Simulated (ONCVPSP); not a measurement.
## Fr ONCV: all-electron and pseudo phase curves

```
Element                 : Fr
Generator               : ONCVPSP 4.0.1
Type                    : optimised norm-conserving Vanderbilt (ONCV)
Functional              : LDA (Perdew-Wang 92)
Relativity              : non-relativistic
Frozen core             : [Xe] 4f14 5d10
Valence charge          : 9
Reference configuration : 6s2 6p6 6d0.5 7s0.5
Partial waves           : 6s+7s: rc 3.80 bohr, ncon 5, nbas 9, qcut 2.6 1/bohr, 2 projectors; 6p: rc 2.15 bohr, ncon 4, nbas 8, qcut 3.1 1/bohr, 2 projectors, debl 3.4 Ha; 6d: rc 4.00 bohr, ncon 3, nbas 8, qcut 2.4 1/bohr, 2 projectors, debl 2.6 Ha
Local potential         : polynomial inside 1.50 bohr (lpopt 4, dvloc0 -1 Ha)
Core correction         : Teter function, fcfact 3.75, rcfact 1.1
```

The phase is arctan(r·R′/R) of the radial function R(r), unwrapped; energies in Ha, scanned from -2 to 5 Ha. A pole is an energy at which the radial function vanishes at the test radius. The pseudo phase is shifted by a multiple of π to meet the all-electron one at the reference energy, and phase errors are pseudo minus all-electron; the curves can meet again beyond the range given. Levels narrower than the energy grid can be missing from the lists of poles. Where the grid stepped over a known ghost or core level, its pole and its step of π were put in at the level’s energy.

For each channel, where are the poles, and over which energies does the pseudopotential scatter like the atom?

```tsv
channel	radius (bohr)	reference energy (Ha)	poles, all-electron	poles, pseudo	unbroken range about the reference energy with phases within 0.05 rad	phase error 1 Ha above the reference energy (rad)
s	3.86	-0.07	-0.80, 0.92, 3.43	-1.12, -0.80, 0.91, 2.74	-1.1 to 1.5	-0.004
p	2.19	-0.45	1.17	1.16, 3.84	below 3.5	-0.001
d	4.05	-0.03	0.25, 1.80, 4.21	0.51, 1.43, 2.79, 4.91	-0.1 to 0.1	+2.546
```

Note: ghosts flagged at negative energy: s at -30.4 eV; GHOST(+) flagged for d at 37.7 eV, d at 76.3 eV, p at 104.7 eV. A true bound ghost makes a file unfit for plane-wave use.

Phases in the p channel:

| E (Ha) | all-electron | pseudo |
| --- | --- | --- |
| -1.98 | 1.111 | 1.107 |
| -1.80 | 1.049 | 1.044 |
| -1.62 | 0.962 | 0.957 |
| -1.44 | 0.836 | 0.830 |
| -1.26 | 0.642 | 0.636 |
| -1.08 | 0.339 | 0.334 |
| -0.90 | -0.088 | -0.091 |
| -0.72 | -0.531 | -0.532 |
| -0.54 | -0.860 | -0.860 |
| -0.36 | -1.073 | -1.073 |
| -0.18 | -1.211 | -1.211 |
| 0.00 | -1.306 | -1.306 |
| 0.18 | -1.374 | -1.375 |
| 0.36 | -1.427 | -1.428 |
| 0.54 | -1.468 | -1.470 |
| 0.72 | -1.503 | -1.504 |
| 0.90 | -1.533 | -1.534 |
| 1.08 | -1.559 | -1.561 |
| 1.26 | -1.583 | -1.585 |
| 1.44 | -1.605 | -1.607 |
| 1.62 | -1.627 | -1.629 |
| 1.80 | -1.649 | -1.651 |
| 1.98 | -1.672 | -1.674 |
| 2.16 | -1.696 | -1.698 |
| 2.34 | -1.723 | -1.724 |
| 2.52 | -1.753 | -1.754 |
| 2.70 | -1.789 | -1.790 |
| 2.88 | -1.833 | -1.833 |
| 3.06 | -1.891 | -1.891 |
| 3.24 | -1.969 | -1.973 |
| 3.42 | -2.085 | -2.108 |
| 3.60 | -2.269 | -2.420 |
| 3.78 | -2.580 | -4.107 |
| 3.96 | -3.069 | -5.264 |
| 4.14 | -3.594 | -5.898 |
| 4.32 | -3.952 | -6.559 |
| 4.50 | -4.163 | -7.006 |
| 4.68 | -4.292 | -7.253 |
| 4.86 | -4.377 | -7.398 |

The ONCVPSP run behind this took 6.5 s (wall time) on one thread (processor not recorded).
